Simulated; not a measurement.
Computed with an electronic-structure code on PBE0-D4/def2-TZVP structures; ΔE is electronic, products minus reactants. CBS: MP2 limit from def2 TZ/QZ plus the TZ coupled-cluster correction, frozen cores. This one scheme is used for every species. Functionals use def2-TZVPP. Each species was taken in one conformer, which may not be the lowest.

Consider the formal exchange of groups at the Si–N bond: `C[SiH2]N` + `C=NC` → `C=NC[SiH2]C` + NH₃.

```
       level  ΔE (kcal/mol)
    PBE-QIDH           12.4
HF/CBS(def2)           16.7
```

Question: What does CCSD(T)/CBS give? (An estimate is asked.)

Answer: the program gave: +12.1 kcal/mol. The listed levels differ from it by 0.3, 4.6 kcal/mol.

Largest T1 diagnostic among the species: 0.011.

The D4 term adds −1.6 kcal/mol with B3LYP and −1.0 kcal/mol with PBE0; it sums over pairs of atoms, weighted by their polarisabilities, and B3LYP, whose exchange is more repulsive, gets the larger term. From PBE to PBE0 (25 % exact exchange), in def2-TZVPP and without D4, ΔE moves by +0.8 kcal/mol.

B3LYP here is the variant with VWN-RPA as its local correlation; programs differ in this.

CCSD(T)/CBS has its own doubt, a few kJ/mol and more with outer-core shells, so smaller differences from it don't rank the levels.

Wall-clock times of runs on species here (4 to 14 atoms): PBE0-D4/def2-TZVPP single point (4 runs), 0.46 to 3.4 s each; PBE0-D4/def2-TZVP vibrational analysis (4 runs), 7.5 s to 2.8 min each. They ran on 2 to 4 threads of AMD EPYC 7R13 or virtual AMD Turin (where recorded). Some hosts were shared, and the program was a development build.
